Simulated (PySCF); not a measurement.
Geometry (Å), X unknown:
```json
{"atom": "X1", "x": "0.02", "y": "-0.01", "z": "0.00"}
{"atom": "Si2", "x": "0.01", "y": "-0.03", "z": "2.51"}
{"atom": "H3", "x": "0.91", "y": "-1.10", "z": "3.04"}
{"atom": "H4", "x": "-1.37", "y": "-0.28", "z": "3.04"}
{"atom": "H5", "x": "0.49", "y": "1.28", "z": "3.05"}
{"atom": "Si6", "x": "0.02", "y": "0.02", "z": "-2.51"}
{"atom": "H7", "x": "1.37", "y": "0.38", "z": "-3.05"}
{"atom": "H8", "x": "-0.97", "y": "1.01", "z": "-3.04"}
{"atom": "H9", "x": "-0.35", "y": "-1.33", "z": "-3.06"}
```

Total charge 0, multiplicity 1, PBE0-D3(BJ)/def2-SVP geometry.

GIAO shieldings of the other atoms, PBE0, x2c-TZVPall-2c with free s on X and pcSseg-1 elsewhere, two-component X2C with screened spin–orbit coupling, gas phase (PySCF).

```tsv
atoms	spin-free (ppm)	with spin–orbit (ppm)
H3/H4/H5/H7/H8/H9	27.94	26.17
```

The difference holds spin–orbit coupling.

What is X, and roughly what is its own shielding with spin–orbit coupling?

Answers

X is mercury (Hg); σ = 10388 ppm at X1. The compound is Hg(SiH3)2 (SMILES [SiH3][Hg][SiH3]).

Run times: of two timed runs behind this (inputs of 9 atoms), the shorter took 48 s of wall time and the longer 3 min, on one thread of Intel Xeon Platinum 8488C. The hosts were shared, so the times are rough.
